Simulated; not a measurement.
Reactions of C2H8BNSi, SMILES `B[SiH](C)N=C`.

Computed with an electronic-structure code on PBE0-D4/def2-TZVP structures; ΔE is electronic, products minus reactants. CCSD(T)/CBS is the MP2 limit (def2-TZVPP, def2-QZVPP) plus CCSD(T) − MP2 in def2-TZVPP, frozen cores. This one scheme is used for every species. DFT in def2-TZVPP. B3LYP here is the variant with VWN-RPA as its local correlation; programs differ in this. Elements past krypton have def2 core potentials. For Ga, Te outer-core shells are correlated without core-valence functions, which leaves a few kJ/mol of doubt a bond. Scalar relativity is left out up to krypton. Each species was taken in one conformer, which may not be the lowest.

| reaction | CCSD(T)/CBS(def2) (kJ/mol) |
| --- | --- |
| `B[SiH](C)N=C` + `BF` → `B[SiH](C)BF` + `C=N` | 60 |
| `B[SiH](C)N=C` + HCl → `C=N[SiH](C)Cl` + BH₃ | -139 |
| `B[SiH](C)N=C` + H₂S → `B[SiH](C)S` + `C=N` | -24 |
| `B[SiH](C)N=C` + CH₃OH → `B[SiH](C)CO` + `C=N` | ? |
| `B[SiH](C)N=C` + `NC[TeH]` → `BNC[TeH]` + `C=N[SiH2]C` | -187 |
| `B[SiH](C)N=C` → `C=CB(N)[SiH3]` | -144 |
| `B[SiH](C)N=C` + `[OH][Ga]([OH])[Cl]` → `C[O][Ga]([OH])[Cl]` + `B[SiH2]N=C` | 106 |
| `B[SiH](C)N=C` + H₂ → `B[SiH2]C` + `C=N` | 19 |
| `B[SiH](C)N=C` + H₂ → `B[SiH2]N=C` + CH₄ | ? |
| `B[SiH](C)N=C` + H₂ → `C=N[SiH2]C` + BH₃ | ? |

Question: Fill in the missing values. (Estimate.)

Answer: the program gave: `B[SiH](C)N=C` + CH₃OH → `B[SiH](C)CO` + `C=N`: +56.0 kJ/mol; `B[SiH](C)N=C` + H₂ → `B[SiH2]N=C` + CH₄: -23.2 kJ/mol; `B[SiH](C)N=C` + H₂ → `C=N[SiH2]C` + BH₃: -40.2 kJ/mol.

Largest T1 diagnostic: 0.014, for `B[SiH](C)BF`.

Wall-clock times of runs on species here (2 to 14 atoms): PBE0-D4/def2-TZVPP single point (21 runs), 0.05 to 8.5 s each on 2 to 4 threads; CCSD(T)/def2-TZVPP single point (21 runs), 0.1 s to 13 min each on 2 to 4 threads, plus one NVIDIA H100 GPU for one of the runs. They ran on various AMD EPYC, Arm Neoverse and Intel Xeon processors (where recorded). Some hosts and some GPUs were shared, and the program was a development build.
